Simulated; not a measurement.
Problem. The table gives one normalised radial function P(r) = r R(r) (large component) of U in [Rn] 5f3 6d1 7s2 (r in bohr). Method: Dirac Kohn-Sham, PBE, spin-unpolarised, spherical densities, point nucleus; open shells are shared between the two j in proportion to 2j + 1; speed of light set to 171.295 atomic units (1.25 times the physical value, a model run); computed with a radial shooting solver on a logarithmic mesh with Libxc functionals.

r,P
0.003227,0.0001
0.003787,0.0002
0.004444,0.0002
0.005215,0.0004
0.00612,0.0006
0.007182,0.0009
0.008428,0.0014
0.00997,0.0022
0.0117,0.0034
0.01373,0.0051
0.01611,0.0076
0.01891,0.0113
0.02219,0.0164
0.02604,0.0234
0.0308,0.0333
0.03614,0.0455
0.04242,0.0603
0.04978,0.0774
0.05841,0.0951
0.06855,0.1110
0.08044,0.1210
0.09516,0.1197
0.1117,0.1021
0.131,0.0652
0.1538,0.0097
0.1805,-0.0571
0.2118,-0.1213
0.2485,-0.1642
0.294,-0.1667
0.345,-0.1181
0.4049,-0.0244
0.4751,0.0930
0.5575,0.2013
0.6543,0.2647
0.7678,0.2569
0.9083,0.1651
1.066,0.0142
1.251,-0.1672
1.468,-0.3441
1.723,-0.4860
2.021,-0.5740
2.372,-0.6031
2.806,-0.5796
3.293,-0.5213
3.864,-0.4427
4.535,-0.3535
5.322,-0.2627
6.245,-0.1803
7.329,-0.1139
8.669,-0.0636
10.17,-0.0324
11.94,-0.0144
14.01,-0.0055

Which n and l does it have? It may be an empty orbital.

Solution. n = 6, l = 2: the number of nodes gives n - l - 1 = 3, the rise at small r points to l (this Dirac orbital starts as r^gamma with gamma = sqrt((l + 1)^2 - (Z/c)^2) = 2.95; the j = 5/2 orbital of l + 1 starts with the same power, but with a smaller coefficient, and then steepens), and the extent must fit the shell. The curve is that of 6d5/2; the two j differ most near the nucleus, where j = l - 1/2 has the larger amplitude, and in heavy atoms j = l - 1/2 is also the more compact. 6d5/2: eigenvalue -2.703 eV, 3 radial nodes at r = 0.158, 0.419, 1.08 bohr, <r> = 3.22 bohr, 90 % of the charge inside 5.09 bohr.

The calculation behind this needed 0.3 s on one thread (processor not recorded).
